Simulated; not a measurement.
Reactions of CH5NSSi, SMILES `NC([SiH3])=S`.

Isolated molecules relaxed with PBE0-D4/def2-TZVP; ΔE leaves out vibrations. CCSD(T)/CBS is the MP2 limit (def2-TZVPP, def2-QZVPP) plus CCSD(T) − MP2 in def2-TZVPP, frozen cores. This one scheme is used for every species, atoms too. DFT in def2-TZVPP. Open shells (•) are unrestricted, without spin–orbit coupling. Spin–orbit coupling would lower the free atoms: a little for C, S, Si. One conformer a species, not always the lowest.

```
                                                reaction  CCSD(T)/CBS(def2) (kJ/mol)
`NC([SiH3])=S` + `[OH][AlH2]` → `NC(=S)[O][AlH2]` + SiH₄                           ?
                 `NC([SiH3])=S` + NH₃ → `NC(N)=S` + SiH₄                           3
                          `NC([SiH3])=S` → `SC1N[SiH2]1`                          77
          `NC([SiH3])=S` + CH₃OH → `COC([SiH3])=S` + NH₃                          39
              `NC([SiH3])=S` → C• + 5 H• + N• + S• + Si•                           ?
                          `NC([SiH3])=S` → `NC1[SiH2]S1`                          -6
                 `NC([SiH3])=S` + H₂ → `[SiH3]C=S` + NH₃                           1
                              `NC([SiH3])=S` → `CS[Si]N`                        -124
```

Question: Fill in the missing values. (Estimate.)

Answer: Computed: `NC([SiH3])=S` + `[OH][AlH2]` → `NC(=S)[O][AlH2]` + SiH₄: +37.8 kJ/mol; `NC([SiH3])=S` → C• + 5 H• + N• + S• + Si•: +3030.6 kJ/mol.

Largest T1 diagnostic: 0.018, for `NC([SiH3])=S`.

Wall-clock times of runs on species here (2 to 11 atoms): PBE0-D4/def2-TZVPP single point (13 runs), 0.05 to 4.2 s each; PBE0-D4/def2-TZVP relaxation (13 runs), 0.15 to 49 s each; MP2/def2-QZVPP single point (8 runs), 12 to 28 s each; PBE0-D4/def2-TZVP vibrational analysis (12 runs), 0.15 s to 2.7 min each. They ran on 2 to 4 threads of various AMD EPYC, Arm Neoverse and Intel Xeon processors (where recorded). Some hosts were shared with other jobs. The program was a development build.
